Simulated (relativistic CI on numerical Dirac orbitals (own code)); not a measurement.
## Level scheme of Db CIV

Computed by Dirac-Coulomb-Breit CI, KLI orbitals optimised for each configuration, model QED, unscaled Slater integrals (own radial code, finite nucleus).

Configuration list: 1s², 1s2s, 1s2p, 1s3s, 1s3p, 1s3d, 1s4s, 1s4p, 1s4d, 1s4f, 1s5s, 1s5p, 1s5d, 1s5f, 1s5g, 1s6s, 1s6p, 1s6d, 2s². Levels of other configurations are missing.

| No. | Configuration | Term | J | E (Ry) | % | Landé g | jj configuration (%) |
| --- | --- | --- | --- | --- | --- | --- | --- |
| 1 | 1s² | ¹S | 0 | 0.0 | 100 |  | closed (100) |
| 2 | 1s2s | ³S | 1 | 9672.0 | 100 | 1.706 | 1s 2s (100) |
| 3 | 1s2p | ³P° | 1 | 9680.5 | 67 | 1.037 | 1s 2p1/2 (100) |
| 4 | 1s2p | ³P° | 0 | 9695.7 | 100 |  | 1s 2p1/2 (100) |
| 5 | 1s2s | ¹S | 0 | 9700.1 | 100 |  | 1s 2s (100) |
| 6 | 1s2p | ³P° | 2 | 10309.7 | 100 | 1.323 | 1s 2p3/2 (100) |
| 7 | 1s2p | ¹P° | 1 | 10315.1 | 67 | 1.185 | 1s 2p3/2 (100) |
| 8 | 1s3s | ³S | 1 | 11665.9 | 100 | 1.741 | 1s 3s (100) |
| 9 | 1s3p | ³P° | 1 | 11667.7 | 67 | 1.073 | 1s 3p1/2 (100) |
| 10 | 1s3p | ³P° | 0 | 11671.5 | 100 |  | 1s 3p1/2 (100) |
| 11 | 1s3s | ¹S | 0 | 11673.3 | 100 |  | 1s 3s (100) |
| 12 | 1s3p | ³P° | 2 | 11855.5 | 100 | 1.356 | 1s 3p3/2 (100) |
| 13 | 1s3d | ³D | 2 | 11855.8 | 60 | 0.955 | 1s 3d3/2 (100) |
| 14 | 1s3d | ³D | 1 | 11856.7 | 100 | 0.572 | 1s 3d3/2 (100) |
| 15 | 1s3p | ¹P° | 1 | 11857.2 | 67 | 1.240 | 1s 3p3/2 (100) |
| 16 | 1s3d | ³D | 3 | 11898.7 | 100 | 1.228 | 1s 3d5/2 (100) |
| 17 | 1s3d | ¹D | 2 | 11899.3 | 60 | 1.107 | 1s 3d5/2 (100) |
| 18 | 1s4s | ³S | 1 | 12332.9 | 100 | 1.752 | 1s 4s (100) |
| 19 | 1s4p | ³P° | 1 | 12333.5 | 67 | 1.085 | 1s 4p1/2 (100) |
| 20 | 1s4p | ³P° | 0 | 12335.0 | 100 |  | 1s 4p1/2 (100) |
| 21 | 1s4s | ¹S | 0 | 12335.8 | 100 |  | 1s 4s (100) |
| 22 | 1s4p | ³P° | 2 | 12411.3 | 100 | 1.368 | 1s 4p3/2 (100) |
| 23 | 1s4d | ³D | 2 | 12411.4 | 60 | 0.967 | 1s 4d3/2 (100) |
| 24 | 1s4d | ³D | 1 | 12411.8 | 100 | 0.592 | 1s 4d3/2 (100) |
| 25 | 1s4p | ¹P° | 1 | 12412.0 | 67 | 1.259 | 1s 4p3/2 (100) |
| 26 | 1s4f | ³F° | 3 | 12429.8 | 57 | 0.953 | 1s 4f5/2 (100) |
| 27 | 1s4d | ³D | 3 | 12429.8 | 100 | 1.240 | 1s 4d5/2 (100) |
| 28 | 1s4f | ³F° | 2 | 12429.9 | 100 | 0.722 | 1s 4f5/2 (100) |
| 29 | 1s4d | ¹D | 2 | 12430.0 | 60 | 1.124 | 1s 4d5/2 (100) |
| 30 | 1s4f | ³F° | 4 | 12438.3 | 100 | 1.175 | 1s 4f7/2 (100) |
| 31 | 1s4f | ¹F° | 3 | 12438.4 | 57 | 1.074 | 1s 4f7/2 (100) |
| 32 | 1s5s | ³S | 1 | 12629.5 | 100 | 1.758 | 1s 5s (100) |
| 33 | 1s5p | ³P° | 1 | 12629.8 | 67 | 1.090 | 1s 5p1/2 (100) |
| 34 | 1s5p | ³P° | 0 | 12630.5 | 100 |  | 1s 5p1/2 (100) |
| 35 | 1s5s | ¹S | 0 | 12630.9 | 100 |  | 1s 5s (100) |
| 36 | 1s5p | ³P° | 2 | 12668.9 | 100 | 1.374 | 1s 5p3/2 (100) |
| 37 | 1s5d | ³D | 2 | 12669.0 | 60 | 0.972 | 1s 5d3/2 (100) |
| 38 | 1s5d | ³D | 1 | 12669.2 | 100 | 0.601 | 1s 5d3/2 (100) |
| 39 | 1s5p | ¹P° | 1 | 12669.3 | 67 | 1.268 | 1s 5p3/2 (100) |
| 40 | 1s5f | ³F° | 3 | 12678.4 | 57 | 0.959 | 1s 5f5/2 (100) |
| 41 | 1s5d | ³D | 3 | 12678.4 | 100 | 1.245 | 1s 5d5/2 (100) |
| 42 | 1s5f | ³F° | 2 | 12678.5 | 100 | 0.730 | 1s 5f5/2 (100) |
| 43 | 1s5d | ¹D | 2 | 12678.5 | 60 | 1.132 | 1s 5d5/2 (100) |
| 44 | 1s5g | ³G | 4 | 12682.8 | 55 | 0.958 | 1s 5g7/2 (100) |
| 45 | 1s5f | ³F° | 4 | 12682.8 | 100 | 1.181 | 1s 5f7/2 (100) |
| 46 | 1s5g | ³G | 3 | 12682.8 | 100 | 0.795 | 1s 5g7/2 (100) |
| 47 | 1s5f | ¹F° | 3 | 12682.8 | 57 | 1.082 | 1s 5f7/2 (100) |
| 48 | 1s5g | ³G | 5 | 12685.4 | 100 | 1.143 | 1s 5g9/2 (100) |
| 49 | 1s5g | ¹G | 4 | 12685.4 | 55 | 1.057 | 1s 5g9/2 (100) |
| 50 | 1s6s | ³S | 1 | 12785.9 | 100 | 1.760 | 1s 6s (100) |
| 51 | 1s6p | ³P° | 1 | 12786.1 | 67 | 1.093 | 1s 6p1/2 (100) |
| 52 | 1s6p | ³P° | 0 | 12786.5 | 100 |  | 1s 6p1/2 (100) |
| 53 | 1s6s | ¹S | 0 | 12786.7 | 100 |  | 1s 6s (100) |
| 54 | 1s6p | ³P° | 2 | 12808.4 | 100 | 1.377 | 1s 6p3/2 (100) |
| 55 | 1s6d | ³D | 2 | 12808.4 | 60 | 0.975 | 1s 6d3/2 (100) |
| 56 | 1s6d | ³D | 1 | 12808.5 | 100 | 0.606 | 1s 6d3/2 (100) |
| 57 | 1s6p | ¹P° | 1 | 12808.6 | 67 | 1.273 | 1s 6p3/2 (100) |
| 58 | 1s6d | ³D | 3 | 12813.8 | 100 | 1.248 | 1s 6d5/2 (100) |
| 59 | 1s6d | ¹D | 2 | 12813.9 | 60 | 1.136 | 1s 6d5/2 (100) |

Energies count from the lowest computed level; ° marks odd parity. Filled j subshells are mostly left out of the jj labels.

The mean weight of the leading LS term, summed over parents, in these 59 levels is 84 %, and that of the leading jj configuration (from the same eigenvectors) 100 %, so jj coupling describes them better and the LS labels are nominal.

At this charge energies of transitions that change n are usually good to better than 1 %, and those within a shell (Δn = 0) to a few per cent.

LS names give the leading component of a level, which can be under half, so a name can repeat, a term be missing and a line seem to break the LS rules.

Time and hardware: a run of the calculation behind this took 2.7 s (wall time) on one thread (processor not recorded).
